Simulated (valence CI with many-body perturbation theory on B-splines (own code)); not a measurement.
Basis-set convergence for Md³⁸⁺

Computed by configuration interaction combined with many-body perturbation theory (CI+MBPT): three valence electrons over a frozen Dirac-Fock core [Kr] 4d10 4f14, radial functions for each j: 9 s, 9 p, 8 d, 6 f, 3 g, 1 h, with the one-electron correlation potential Σ1, the two-electron term Σ2, the three-electron term Σ3, Breit, model QED; selected CI, second order for the rest, scaled by the run's own slope (own B-spline code, finite nucleus).

No measured spectrum was set against this ion. As an estimate, large intervals hold to a few tenths of a per cent, small ones and those within an open d or f shell to about a per cent. The list stops below the first excitations out of the core.

The reference run has the lowest level (5s^2 5p1/2) J=1/2 and an ionisation energy of 1498.62 eV. Its largest variational space holds 4604 state functions.

Levels are named by their leading jj configuration (3d3/2^4 stands for four electrons in 3d with j = 3/2), which in mixed levels can hold well under half, so a name can repeat and another be missing. Letters in brackets count levels of one name in rising energy.

Changed runs:
A. basis 6 s, 6 p, 5 d, 3 f, 1 g
B. basis 5 s, 5 p, 4 d, 2 f

Excitation energies of the reference run in cm⁻¹, and shifts in cm⁻¹:

| Level | Reference | A | B |
| --- | --- | --- | --- |
| (5s 5p1/2^2) J=1/2 | 702435 | -10 | +21 |
| (5s^2 5p3/2) J=3/2 | 1090830 | -64 | -122 |
| (5s 5p1/2 5p3/2) J=3/2 [a] | 1711550 | -221 | -570 |
| (5s 5p1/2 5p3/2) J=5/2 | 1763190 | -101 | -168 |
| (5s 5p1/2 5p3/2) J=3/2 [b] | 1828050 | -3.4 | +135 |
| (5s 5p1/2 5p3/2) J=1/2 | 1833900 | -9.5 | +82 |
| Ionisation energy (eV) | 1498.62 | -0.033 | -0.08 |

Cost: 3 timed runs behind this took 54 to 72 s of wall time each, on one thread of Arm Neoverse V2. The hosts were shared with other jobs, which can slow a run.
